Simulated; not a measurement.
One composition, many first guesses: CH6F2Si2, drawn as F[SiH2][C@H](F)[SiH3]. Multiplicity 1 throughout.

Atoms are numbered as in this geometry, which each start damages in one way:

```xyz
11

F      1.8848    -0.2575    -1.4562
Si     1.3910     0.6690    -0.1362
C      0.0300    -0.2193     0.7846
F      0.4863    -1.4547     1.2018
Si    -1.4467    -0.4469    -0.3359
H      0.8977     1.9721    -0.6066
H      2.5323     0.8774     0.7669
H     -0.2687     0.3814     1.6680
H     -2.5142    -1.1404     0.3997
H     -1.9337     0.8677    -0.7802
H     -1.0588    -1.2487    -1.5060
```
Charge 0, spin multiplicity 1.

Level of theory: PBE/def2-TZVP, restricted as run.

```
                            start  first stationary point                                                                                                       final structure  point group  ΔE (kcal/mol)
-  ------------------------------  ----------------------  --------------------------------------------------------------------------------------------------------------------  -----------  -------------
A               H8 moved onto Si2                 minimum  same bonds, stereoisomer F[SiH2][C@@H](F)[SiH3]; against B: another conformation, F–C–Si–F torsions 177° against 78°           C1            0.4
B  bond F1-Si2 stretched by 1.4 A                 minimum                                                                                                            same bonds           C1            0.0
C               H7 moved onto Si5                 minimum                                                                                                            same bonds           C1            0.0
```

ΔE is the electronic energy of the final structure above the lowest one found. Bonds are judged by distance (1.2 times the sum of covalent radii, 1.32 for bridging hydrogen, 1.5 where pieces are held stiffly; atoms across a flat four-ring of two O, N, S or halogen bridges, and doubly bridged s-block atoms, are not joined). A few starts can't show that the lowest structure is among them.
